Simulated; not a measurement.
## Which isomer of C3H9FGe gives these data?

These gas-phase data were calculated for one isomer of C3H9FGe at PBE0-D3(BJ)/pcseg-1 (harmonic, unscaled wavenumbers; equilibrium rotational constants with average atomic masses):

```
rotational constants            : 5.128, 2.274, 1.812 GHz
all wavenumbers above 1500 cm⁻¹ : 3191, 3182, 3159, 3143, 3120, 3077, 3066, 3059, 2145
dipole moment                   : 2.84 D (PBE0/def2-SVPD)
```

Candidates:

(1) `C[CH2][Ge@H]([CH3])[F]`, a singlet
(2) `[CH3][Ge]([CH3])([CH3])[F]`, a singlet

Question: Which structure fits?

Answer: Candidate (1). The band at 2145 cm⁻¹ lies where the Ge–H stretch is expected; (2) has no mode between 1900 and 2250 cm⁻¹.

The same quantities for all candidates:

```
     rotational constants (GHz)                           wavenumbers above 1500 cm⁻¹  dipole (D)  E above the lowest, PBE0-D3(BJ)/pcseg-1 (kcal/mol)
(1)         5.128, 2.274, 1.812  3191, 3182, 3159, 3143, 3120, 3077, 3066, 3059, 2145        2.84                                                10.0
(2)         3.045, 3.045, 2.838  3187, 3187, 3187, 3179, 3178, 3178, 3075, 3074, 3074        2.90                                                 0.0
```

Harmonic stretches to hydrogen usually lie a few per cent above observed fundamentals. Each candidate is one conformer. Programs: an electronic-structure code.

Run times: 6 timed runs behind this (inputs of 14 atoms) took 9 s to 4.4 min of wall time each (median 30 s), on 2 threads of Arm Neoverse V2. Launch command: `dft run input.yaml --threads 2 --pin off --max-ram 4350MiB --events-out events.jsonl --progress --plain --runs-dir runs`. The hosts were shared, so the times are rough. The program was a development build.
